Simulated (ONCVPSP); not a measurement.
# What one change does to a pseudopotential (californium (Cf), ONCV)

ONCVPSP 4.0.1 input, shortened (lines: element, Z, core and valence counts, functional; n l f; lmax; l rc ep ncon nbas qcut; lloc lpopt rc5 dvloc0; l nproj debl; icmod fcfact rcfact), PBEsol, scalar-relativistic:

```
  Cf 98.00   13    5  -116133      upf
    1    0    2.00
    2    0    2.00
    2    1    6.00
    3    0    2.00
    3    1    6.00
    3    2   10.00
    4    0    2.00
    4    1    6.00
    4    2   10.00
    4    3   14.00
    5    0    2.00
    5    1    6.00
    5    2   10.00
    5    3   10.00
    6    0    2.00
    6    1    6.00
    7    0    1.00
    7    1    1.00
    3
    0    2.15    0.00    3    6    4.80
    1    2.40    0.00    3    6    5.50
    2    2.40    0.32    4    7    3.90
    3    1.15    0.00    4    9   10.60
    3    5    1.15    0.00
    0    3    1.30
    1    2    2.50
    2    3    3.00
    3    0    4.00
    0    0.00    0.00
```

In the d channel the program set the typed energies aside and used 0.050, 3.050, 6.050 Ha.

Change: f: nproj 1; local potential polynomial inside 0.85 bohr (lpopt 2, dvloc0 6 Ha).

Cutoffs: the cutoffs (Ha) at which the residual kinetic energy of the hardest occupied pseudo-wave falls to 1 and 0.1 mHa per electron; they do not see the model core or the augmentation charge, which bear on the density cutoff. Errors are all-electron minus pseudo energies relative to the spin-unpolarised reference configuration.

**Question.** What does the change do?

**Answer.** The potential gets neither clearly harder nor softer (102 Ha and 253 Ha → 102 Ha and 253 Ha); the bound ghost in p, s disappears; the lowest positive-energy flag moves from d at 203.1 eV to s at 11.8 eV; of the 4 tests that both files solve, the error grows in 1 and shrinks in 0 by more than 15 % and 0.3 meV (median size 6.4 → 6.3 meV); the range in which the p phases agree narrows (upper end at the end of the scan → 0.9). In the separable form a ghost depends on how the local part lies against the semilocal potential of the channel, so the choice of the local part can create or remove one.

```csv
quantity,base,changed
"cutoff, loose",102 Ha,102 Ha
"cutoff, tight",253 Ha,253 Ha
bound ghosts,"s, p",none
GHOST(+) flags under 300 eV,"d at 203.1 eV, s at 251.8 eV","s at 11.8 eV, p at 30.6 eV, d at 262.4 eV"
"error for 5f10 6s2 6p6 7s2 7p0, meV [ΔE -3.29 eV]",+2.8,+2.9
"error for 5f10 6s2 6p6 7s1 7p0, meV [ΔE 3.32 eV]",-2.3,-2.3
"error for 5f10 6s2 6p6 7s0 7p0, meV [ΔE 15.56 eV]",-9.9,-9.8
"error for 5f9 6s2 6p6 6d1 7s1 7p0, meV [ΔE 9.06 eV]",+36,+58
s: phases at 2.19 bohr within 0.05 rad from the reference energy up to (Ha; the scan ends near 5),to the end of the scan,to the end of the scan
p: phases at 2.44 bohr within 0.05 rad from the reference energy up to (Ha; the scan ends near 5),to the end of the scan,0.9
d: phases at 2.44 bohr within 0.05 rad from the reference energy up to (Ha; the scan ends near 5),to the end of the scan,to the end of the scan
f: phases at 1.17 bohr within 0.05 rad from the reference energy up to (Ha; the scan ends near 5),to the end of the scan,to the end of the scan
```

 A true bound ghost makes a file unfit for plane-wave use even where its test errors are small: the radial tests pick states by their node count and pass the ghost by.

Timing: of two timed runs behind this, the shorter took 6.5 s of wall time and the longer 7.4 s, on one thread (processor not recorded).
